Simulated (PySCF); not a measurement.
HAt: from constants to spectrum

RHF-CCSD(T) constants of HAt, singlet, closed shell (PySCF, spin-free X2C with a Gaussian nucleus, basis sets H x2c-TZVPPall, At x2c-TZVPPall; masses 1.0078 and 209.9871 u):

| Item | Value |
| --- | --- |
| ωe | 2158.6 cm⁻¹ |
| ωexe | 33.5 cm⁻¹ |
| Be | 5.8622 cm⁻¹ |
| αe | 0.141 cm⁻¹ |
| D (centrifugal) | 0.000173 cm⁻¹ |
| De to H + At | 3.12 eV |

(1) Give the vibrational terms G(v) and spacings up to v = 6.

(2) How well does the Morse estimate ωe²/(4ωexe) reproduce De, and what is D0?

Correlated steps freeze 34 core orbitals. Spin–orbit coupling is left out, which matters for elements this heavy, above all for dissociation energies. Where the molecule has an RHF reference, its open-shell atoms are computed with UHF.

Answers

(1) G(v) = ωe(v+½) − ωexe(v+½)².

```tsv
v	G(v) (cm⁻¹)	G(v) − G(v−1)	Bv (cm⁻¹)
0	1071		5.792
1	3163	2092	5.651
2	5187	2025	5.510
3	7145	1958	5.369
4	9035	1891	5.228
5	10859	1824	5.087
6	12616	1757	4.946
```

(2) It gives 4.31 eV, 138 % of the computed De. D0 = De − G(0) = 3.12 − 0.13 = 2.99 eV.
